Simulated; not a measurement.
The berkelium ion Bk3+, configuration [Rn] 5f7 7p1 (not the ground configuration). Calculated with a radial shooting solver on a logarithmic mesh with Libxc functionals: Dirac Kohn-Sham, LDA (Slater exchange, Perdew-Wang correlation), spin-unpolarised, spherical densities, finite nucleus; open shells are shared between the two j in proportion to 2j + 1; Fermi nuclear charge, rms radius 5.82 fm (estimated from 0.836 A^(1/3) + 0.57 fm).

Normalised radial functions P(r) = r R(r) (large component), r in bohr:

r,6p3/2
0.002174,0.0063
0.002994,0.0110
0.00409,0.0186
0.005632,0.0314
0.007757,0.0511
0.01068,0.0799
0.01459,0.1160
0.0201,0.1550
0.02768,0.1779
0.03811,0.1534
0.05207,0.0545
0.0717,-0.1120
0.09875,-0.2384
0.136,-0.1580
0.1858,0.1361
0.2558,0.3398
0.3523,0.0797
0.4852,-0.4069
0.6629,-0.4068
0.9128,0.2368
1.257,0.8437
1.731,0.8675
2.365,0.4969
3.257,0.1572
4.485,0.0246
6.177,0.0015
8.438,0.0000
11.62,0.0000

6p3/2: eigenvalue -53.379 eV, 4 radial nodes at r = 0.0583, 0.163, 0.371, 0.826 bohr, <r> = 1.65 bohr, 90 % of the charge inside 2.36 bohr.

The run behind this took 0.32 s (wall time) on one thread (processor not recorded).
